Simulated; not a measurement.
The lawrencium ion Lr3+, 100 electrons, occupied as [Xe] 4f14 5d10 5f14 6s1 6p6 7p1 (not the ground configuration). Method: Dirac Kohn-Sham, BLYP, spin-unpolarised, spherical densities, point nucleus; open shells fill j = l - 1/2 first; computed with a radial shooting solver on a logarithmic mesh with Libxc functionals.

Spin-orbit splittings of the eigenvalues, e(l+1/2) - e(l-1/2), with zeta = 2 splitting/(2l+1) and mean radii in bohr:

| shell | occ. | splitting (eV) | zeta (eV) | <r> j=l-1/2 | <r> j=l+1/2 |
|---|---|---|---|---|---|
| 2p | 6 | 6848 | 4565 | 0.03730 | 0.04918 |
| 3p | 6 | 1624 | 1083 | 0.1149 | 0.1361 |
| 3d | 10 | 303.5 | 121.4 | 0.1165 | 0.1225 |
| 4p | 6 | 446.8 | 297.9 | 0.2619 | 0.3018 |
| 4d | 10 | 77.59 | 31.04 | 0.2947 | 0.3059 |
| 4f | 14 | 21.93 | 6.265 | 0.2873 | 0.2926 |
| 5p | 6 | 118.8 | 79.19 | 0.5497 | 0.6330 |
| 5d | 10 | 17.33 | 6.933 | 0.6866 | 0.7143 |
| 5f | 14 | 2.737 | 0.7819 | 0.9522 | 0.9806 |
| 6p | 6 | 19.68 | 13.12 | 1.278 | 1.527 |
| 6d | 0 | 1.462 | 0.5847 | 2.083 | 2.184 |
| 6f | 0 | 0.07465 | 0.02133 | 4.400 | 4.445 |
| 7p | 1 | 3.179 | 2.119 | 3.137 | 3.594 |

Time and hardware: the run behind this took 0.34 s of wall time on one thread (processor not recorded).
